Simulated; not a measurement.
Isomers of C₃H₂F₄, relaxed with PBE0-D4/def2-TZVP; electronic energies, one conformer each and not always the lowest. Functionals use def2-TZVPP; CBS adds triple-zeta CCSD(T) − MP2 to the MP2 limit of def2-TZVPP and def2-QZVPP.

Question: Order them by energy at frozen-core CCSD(T)/CBS, lowest first. (Best estimate.)
A. `FC1(F)CC1(F)F`
B. `FCC(F)=C(F)F`
C. `F[C@H]1[C@H](F)C1(F)F`
D. `F/C=C/C(F)(F)F`
E. `C=C(F)C(F)(F)F`
F. `F/C=C(\F)C(F)F`
G. `FC(F)=CC(F)F`

Answer: D (0.0 kJ/mol), E (7.1 kJ/mol), G (36.3 kJ/mol), F (76.7 kJ/mol), B (99.5 kJ/mol), A (116.5 kJ/mol), C (155.2 kJ/mol).

Question: How do PBE-D4, ωB97M-V, MP2/CBS(def2), PBE0-D4 place them (kJ/mol, against `F/C=C/C(F)(F)F`)? (An estimate is asked.)

Answer: The calculation gave: 
| isomer | PBE-D4 | ωB97M-V | MP2/CBS(def2) | PBE0-D4 |
| --- | --- | --- | --- | --- |
| `F/C=C(\F)C(F)F` | 70.0 | 78.3 | 80.0 | 74.9 |
| `FC1(F)CC1(F)F` | 100.5 | 107.6 | 113.2 | 97.6 |
| `FCC(F)=C(F)F` | 83.8 | 98.2 | 101.6 | 90.9 |
| `C=C(F)C(F)(F)F` | 8.1 | 7.4 | 8.3 | 8.2 |
| `F[C@H]1[C@H](F)C1(F)F` | 138.7 | 147.1 | 153.7 | 137.2 |
| `FC(F)=CC(F)F` | 27.0 | 34.9 | 35.1 | 30.5 |

Wall-clock times of runs on species here: CCSD(T)/def2-TZVPP single point (7 runs), 4.6 s to 5.4 min each. They ran on 2 to 4 threads of Arm Neoverse V1 or Arm Neoverse V2 (where recorded), plus one NVIDIA H100 GPU for one of the runs. Some shared hosts and GPUs; development build.
